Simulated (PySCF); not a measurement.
CHF2NO2Si, SMILES C(=O)=N[Si](O)(F)F.

Geometry optimised at PBE-D3(BJ)/def2-SVP. This is a generated structure with no PubChem entry under its InChIKey; it may be hypothetical. The values are those of a single conformer.

Two levels are set side by side: PBE/def2-TZVP (PySCF) and HF/def2-TZVP (PySCF). Same geometry, gas phase. Differences are taken from unrounded values.

```
quantity                         HF    PBE  PBE minus HF
---------------------------  ------  -----  ------------
orbital gap (eV)              16.09   7.00         -9.09
highest occupied level (eV)  -13.11  -8.03          5.07
lowest empty level (eV)        2.98  -1.04         -4.02
dipole moment (D)              2.33   2.10         -0.23
mean polarisability (bohr³)    39.0   46.0           7.1
```

PBE's occupied levels lie high since its potential decays too fast outside the molecule; exact exchange lowers them and widens the gap. PBE's more diffuse valence density responds more strongly to a field. Differences between two approximate levels are no errors against the true value.

Rough cost on one machine, each run with all the roots and properties that it gave: HF against PBE about 1/2.
